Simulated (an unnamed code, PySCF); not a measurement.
Ga2(mu-H)2(F)4 (F₄Ga₂H₂), SMILES [F][GaH][F].[F][GaH][F] (of the two monomers; the molecule is their bridged dimer), neutral, multiplicity 1. Atoms are numbered in the order given.

```xyz
8

Ga    -0.5328     1.3867     0.0000
Ga     0.5328    -1.3867     0.0000
H      2.0344    -1.7077     0.0000
F      0.8326     2.4780     0.0000
F      0.0000     0.0000     1.2339
H     -2.0344     1.7077     0.0000
F      0.0000     0.0000    -1.2339
F     -0.8326    -2.4780     0.0000
```
Charge 0, spin multiplicity 1.

Geometry optimised at TPSSh-D3(BJ)/def2-SVP. The isomer is the one that the SMILES or the coordinates give; other isomers of the formula were not compared.

Two levels are set side by side: PBE-D3(BJ)/def2-SVP (unnamed code) and TPSSh-D3(BJ)/def2-SVP (PySCF). Each level has its own optimised geometry; the coordinates shown are those of the second. Frequencies come from the Hessian of PySCF at each geometry. Differences are taken from unrounded values.

```json
[
 {"quantity": "mean bond length (Å)", "TPSSh-D3(BJ)": "1.786"},
 {"quantity": "bond Ga1–F4 (Å)", "TPSSh-D3(BJ)": "1.748"},
 {"quantity": "bond Ga1–F5 (Å)", "TPSSh-D3(BJ)": "1.931"},
 {"quantity": "bond Ga1–F7 (Å)", "TPSSh-D3(BJ)": "1.931"},
 {"quantity": "bond Ga2–F5 (Å)", "TPSSh-D3(BJ)": "1.931"},
 {"quantity": "bond Ga2–F7 (Å)", "TPSSh-D3(BJ)": "1.931"},
 {"quantity": "bond Ga2–F8 (Å)", "TPSSh-D3(BJ)": "1.748"},
 {"quantity": "bond Ga1–H6 (Å)", "TPSSh-D3(BJ)": "1.536"},
 {"quantity": "bond Ga2–H3 (Å)", "TPSSh-D3(BJ)": "1.536"},
 {"quantity": "highest harmonic wavenumber (cm⁻¹)", "TPSSh-D3(BJ)": "2114"},
 {"quantity": "mean harmonic wavenumber (cm⁻¹)", "TPSSh-D3(BJ)": "589"},
 {"quantity": "zero-point energy (kcal/mol)", "TPSSh-D3(BJ)": "15.16"}
]
```

Q: What does PBE-D3(BJ) give, and how far is it from TPSSh-D3(BJ)? (An estimate is asked for; the answer gives what the named calculation found.)

A: 
```tsv
quantity	PBE-D3(BJ)	PBE-D3(BJ) minus TPSSh-D3(BJ)
mean bond length (Å)	1.801	0.014
bond Ga1–F4 (Å)	1.759	0.011
bond Ga1–F5 (Å)	1.949	0.018
bond Ga1–F7 (Å)	1.949	0.018
bond Ga2–F5 (Å)	1.949	0.018
bond Ga2–F7 (Å)	1.949	0.018
bond Ga2–F8 (Å)	1.759	0.011
bond Ga1–H6 (Å)	1.546	0.011
bond Ga2–H3 (Å)	1.546	0.011
highest harmonic wavenumber (cm⁻¹)	2042	-72
mean harmonic wavenumber (cm⁻¹)	569	-21
zero-point energy (kcal/mol)	14.63	-0.53
```

Exact exchange shortens and stiffens bonds; PBE has none. Differences between two approximate levels are no errors against the true value.
